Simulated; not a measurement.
Bond length: PBE against PBE0 for 17 species with Si–Si bonds (Å; each level at its own relaxed geometries; where no basis is named, def2-TZVP; DFT functionals carry a dispersion term only where D3 is named).

```json
[
 {"species": "C2H9FSi2 (SMILES C[Si](C)(F)[SiH3]), singlet", "quantity": "mean Si–Si bond", "PBE": "2.362"},
 {"species": "CH8Si3 (SMILES C1[SiH2][SiH2][SiH2]1), singlet", "quantity": "mean Si–Si bond", "PBE": "2.361"},
 {"species": "C2H8Cl2Si2 (SMILES C[SiH2][Si@H](Cl)CCl), singlet", "quantity": "mean Si–Si bond", "PBE": "2.356"},
 {"species": "C2H8OSi2 (SMILES [SiH3][SiH]1COC1), singlet", "quantity": "mean Si–Si bond", "PBE": "2.351"},
 {"species": "CH6F2Si2 (SMILES C[SiH2][SiH](F)F), singlet", "quantity": "mean Si–Si bond", "PBE": "2.354"},
 {"species": "CH10Si3 (SMILES C[SiH]([SiH3])[SiH3]), singlet", "quantity": "mean Si–Si bond", "PBE": "2.352"},
 {"species": "C3H12Si2 (SMILES CC[Si@H](C)[SiH3]), singlet", "quantity": "mean Si–Si bond", "PBE": "2.358"},
 {"species": "Cl2H6Si3, [SiH3][SiH2][SiH](Cl)Cl (C1), singlet", "quantity": "mean Si–Si bond", "PBE": "2.349"},
 {"species": "CH8OSi2 (SMILES OC[SiH2][SiH3]), singlet", "quantity": "mean Si–Si bond", "PBE": "2.353"},
 {"species": "C3H6Si3, bonds 1 C–C, 3 C–H, 5 C–Si, 3 H–Si, 1 Si–Si (Cs), singlet", "quantity": "mean Si–Si bond", "PBE": "2.525"},
 {"species": "C2H6OSi2 (SMILES C1=C[SiH2][SiH2]O1), singlet", "quantity": "mean Si–Si bond", "PBE": "2.346"},
 {"species": "H5NSi2, N1[SiH2][SiH2]1 (C2v), singlet", "quantity": "mean Si–Si bond", "PBE": "2.248"},
 {"species": "CH6Cl2Si2 (SMILES [SiH3][SiH2]C(Cl)Cl), singlet", "quantity": "mean Si–Si bond", "PBE": "2.350"},
 {"species": "CH7FSi2 (SMILES FC[SiH2][SiH3]), singlet", "quantity": "mean Si–Si bond", "PBE": "2.350"},
 {"species": "H4O2Si3, bonds 4 H–Si, 4 O–Si, 1 Si–Si (C2v), singlet", "quantity": "mean Si–Si bond", "PBE": "2.362"},
 {"species": "Cl2H4O2Si2 (SMILES O[SiH](O)[SiH](Cl)Cl), singlet", "quantity": "mean Si–Si bond", "PBE": "2.361"},
 {"species": "H6S2Si2 (SMILES S[SiH2][SiH2]S), singlet", "quantity": "mean Si–Si bond", "PBE": "2.352"}
]
```

Problem. In which direction, and by how much, should these PBE values differ from PBE0?

Solution. Over these rows PBE lies above PBE0 in 17 and below it in 0. Mean signed difference +0.010 Å (median +0.009), mean absolute 0.010 Å. Range: +0.008 (C2H8OSi2 (SMILES [SiH3][SiH]1COC1), singlet) to +0.017 (H5NSi2, N1[SiH2][SiH2]1 (C2v), singlet); nearest: C2H8OSi2 (SMILES [SiH3][SiH]1COC1), singlet; C3H12Si2 (SMILES CC[Si@H](C)[SiH3]), singlet; CH6Cl2Si2 (SMILES [SiH3][SiH2]C(Cl)Cl), singlet; CH7FSi2 (SMILES FC[SiH2][SiH3]), singlet.

| species | quantity | PBE | PBE0 | PBE − PBE0 |
|---|---|---|---|---|
| C2H9FSi2 (SMILES C[Si](C)(F)[SiH3]), singlet | mean Si–Si bond | 2.362 | 2.353 | +0.009 |
| CH8Si3 (SMILES C1[SiH2][SiH2][SiH2]1), singlet | mean Si–Si bond | 2.361 | 2.351 | +0.010 |
| C2H8Cl2Si2 (SMILES C[SiH2][Si@H](Cl)CCl), singlet | mean Si–Si bond | 2.356 | 2.347 | +0.010 |
| C2H8OSi2 (SMILES [SiH3][SiH]1COC1), singlet | mean Si–Si bond | 2.351 | 2.343 | +0.008 |
| CH6F2Si2 (SMILES C[SiH2][SiH](F)F), singlet | mean Si–Si bond | 2.354 | 2.345 | +0.009 |
| CH10Si3 (SMILES C[SiH]([SiH3])[SiH3]), singlet | mean Si–Si bond | 2.352 | 2.344 | +0.009 |
| C3H12Si2 (SMILES CC[Si@H](C)[SiH3]), singlet | mean Si–Si bond | 2.358 | 2.349 | +0.008 |
| Cl2H6Si3, [SiH3][SiH2][SiH](Cl)Cl (C1), singlet | mean Si–Si bond | 2.349 | 2.340 | +0.009 |
| CH8OSi2 (SMILES OC[SiH2][SiH3]), singlet | mean Si–Si bond | 2.353 | 2.345 | +0.009 |
| C3H6Si3, bonds 1 C–C, 3 C–H, 5 C–Si, 3 H–Si, 1 Si–Si (Cs), singlet | mean Si–Si bond | 2.525 | 2.514 | +0.011 |
| C2H6OSi2 (SMILES C1=C[SiH2][SiH2]O1), singlet | mean Si–Si bond | 2.346 | 2.336 | +0.010 |
| H5NSi2, N1[SiH2][SiH2]1 (C2v), singlet | mean Si–Si bond | 2.248 | 2.231 | +0.017 |
| CH6Cl2Si2 (SMILES [SiH3][SiH2]C(Cl)Cl), singlet | mean Si–Si bond | 2.350 | 2.342 | +0.008 |
| CH7FSi2 (SMILES FC[SiH2][SiH3]), singlet | mean Si–Si bond | 2.350 | 2.342 | +0.008 |
| H4O2Si3, bonds 4 H–Si, 4 O–Si, 1 Si–Si (C2v), singlet | mean Si–Si bond | 2.362 | 2.352 | +0.011 |
| Cl2H4O2Si2 (SMILES O[SiH](O)[SiH](Cl)Cl), singlet | mean Si–Si bond | 2.361 | 2.350 | +0.011 |
| H6S2Si2 (SMILES S[SiH2][SiH2]S), singlet | mean Si–Si bond | 2.352 | 2.342 | +0.010 |

PBE0 is itself an approximate functional, so these are differences between two approximations. How the rows were picked: each rests on the lowest structure that PBE0 found for a species, here main-group singlets alone whose bonds of this kind lie within 0.06 Å of each other, and only if it has the bonds drawn (isomer and cluster sets apart). 102 such values of this class stand on points that pass the checks (modes over 15 cm⁻¹, clear bonding, no singlet with degenerate open orbitals and, where defined, T1 under 0.022 for singlets or 0.03 for open shells and <S²> within 0.1 of the pure value); species with a large T1 in CCSD(T) are not taken. For 101 of them PBE reaches like points (same bonds, angles within 12°, torsions within 30°, angle sums at three-coordinate atoms within 8°) that pass too; the other 1 are left out, so the spread may be understated. These 17, one a species, are a random draw from those not tabulated elsewhere. Differences are taken before rounding.
